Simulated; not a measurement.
Reactions of `Cl[SiH2][GeH3]`.

Program: an electronic-structure code. Geometries: PBE0-D4/def2-TZVP. ΔE: electronic, gas phase. CBS: MP2 limit from def2 TZ/QZ plus the TZ coupled-cluster correction, frozen cores. This one scheme is used for every species, atoms too. Functionals use def2-TZVPP. No spin–orbit coupling; open shells (•) take unrestricted orbitals. Spin–orbit coupling would lower the free atoms: a little for Cl. Bonds to Ge, Se are less sure, by a few kJ/mol each and by 10 to 20 or more in all where they break to atoms, as the def2 sets lack core-valence functions. Scalar relativity is left out up to krypton. One conformer a species, not always the lowest.

| reaction | CCSD/CBS(def2) (kcal/mol) | r2SCAN-D4 (kcal/mol) | ωB97X-V (kcal/mol) |
| --- | --- | --- | --- |
| `Cl[SiH2][GeH3]` + `[NH2][GeH2][Cl]` → `Cl[SiH2][NH][GeH2][Cl]` + GeH₄ | -13.6 | -12.1 | -13.2 |
| `Cl[SiH2][GeH3]` + `N=C=O` → `O=C=N[SiH2]Cl` + GeH₄ | -19.8 | -18.5 | -19.5 |
| `Cl[SiH2][GeH3]` + `O=C[SeH]` → `O=C[Se][GeH3]` + `[SiH3]Cl` | -12.5 | -11.4 | -12.1 |
| `Cl[SiH2][GeH3]` → Cl• + `[SiH2][GeH3]`• | 106.9 | 105.6 | 109.0 |
| `Cl[SiH2][GeH3]` → `[SiH3]Cl` + `[GeH2]` | 42.9 | 48.2 | 45.2 |
| `Cl[SiH2][GeH3]` + `OBF` → `FB[O][GeH3]` + `[SiH3]Cl` | -2.4 | -1.1 | -3.0 |
| `Cl[SiH2][GeH3]` + `OC(O)O` → `OC(O)[O][GeH3]` + `[SiH3]Cl` | -2.7 | -1.8 | -3.5 |
| `Cl[SiH2][GeH3]` + `CCN` → `CCN[SiH2]Cl` + GeH₄ | -13.3 | -12.7 | -13.5 |
| `Cl[SiH2][GeH3]` + H₂O → `O[SiH2][GeH3]` + HCl | 3.3 | 3.2 | 2.8 |
| `Cl[SiH2][GeH3]` + `C#C[SiH](F)Cl` → `F[SiH](Cl)C#C[SiH2]Cl` + GeH₄ | -4.7 | -5.1 | -4.8 |

Give the CCSD(T)/CBS values in the same order. (Estimate.)

The program gave: -13.4, -19.2, -12.6, 109.1, 44.2, -2.0, -2.6, -13.2, 3.6, -4.9 kcal/mol.

Largest T1 diagnostic: 0.018, for `N=C=O`.

Wall-clock times of runs on species here (2 to 13 atoms): PBE0-D4/def2-TZVPP single point (22 runs), 0.2 to 7 s each on 2 to 4 threads, plus one NVIDIA H100 GPU for 2 of the runs; PBE0-D4/def2-TZVP vibrational analysis (19 runs), 0.8 s to 3.3 min each on 2 to 4 threads, plus one NVIDIA H100 GPU for one of the runs. They ran on various AMD EPYC, Arm Neoverse and Intel Xeon processors (where recorded). Some hosts and some GPUs were shared with other jobs. The program was a development build.
